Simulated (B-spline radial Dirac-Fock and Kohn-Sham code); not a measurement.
# Scattering functions of Np⁴³⁺

System: Np⁴³⁺, configuration 1s2 2s2 2p6 3s2 3p6 3d10 4s2 4p6 4d10 4f4.

Input of the calculation (task.json; shells as n, l, electrons):

```json
{"items": [{
  "Z": 93,
  "q": 43,
  "cfg": [[1, 0, 2], [2, 0, 2], [2, 1, 6], [3, 0, 2], [3, 1, 6], [3, 2, 10], [4, 0, 2], [4, 1, 6], [4, 2, 10], [4, 3, 4]],
  "A": 237,
  "rrms": 5.7436,
  "do": ["scatter"],
  "s": [0.0, 0.03, 0.04, 0.05, 0.06, 0.08, 0.1, 0.13, 0.17, 0.21, 0.27, 0.35, 0.44, 0.57, 0.72, 0.92, 1.18, 1.51, 1.92, 2.46, 3.14, 4.01, 5.12],
  "pz": [0, 0.1, 0.2, 0.3, 0.4, 0.5, 0.6, 0.8, 1.0, 1.2, 1.4, 1.6, 1.8, 2.0, 2.5, 3.0, 4.0, 5.0, 7.0, 10.0, 15.0, 20.0, 30.0, 40.0, 60.0, 100.0],
  "hv_scatter": [2000, 5000, 8047.8, 10000, 17479.3, 50000, 100000, 500000]
}]}
```

Run with: `python xray_run.py task.json out`

Method: Dirac-Fock densities. Computed with a radial atomic solver. f₀ is the Fourier transform of the spherical electron density, S the Waller-Hartree incoherent function, and s = sin θ/λ.

```tsv
s (Å⁻¹)	f₀	S
0	50.000	0.000
0.03	49.981	0.015
0.04	49.966	0.026
0.05	49.946	0.041
0.06	49.922	0.059
0.08	49.862	0.105
0.1	49.785	0.164
0.13	49.637	0.276
0.17	49.382	0.470
0.21	49.062	0.711
0.27	48.464	1.160
0.35	47.460	1.904
0.44	46.076	2.913
0.57	43.681	4.615
0.72	40.501	6.798
0.92	35.929	9.819
1.18	30.124	13.584
1.51	23.975	17.846
1.92	18.813	22.407
2.46	15.073	27.351
3.14	12.174	31.957
4.01	9.027	35.964
5.12	6.301	39.448
```

f₀ starts at the number of electrons, 50, and has fallen to half at s ≈ 1.45 Å⁻¹. The sum of ⟨r²⟩ over the electrons is 2.927 bohr².
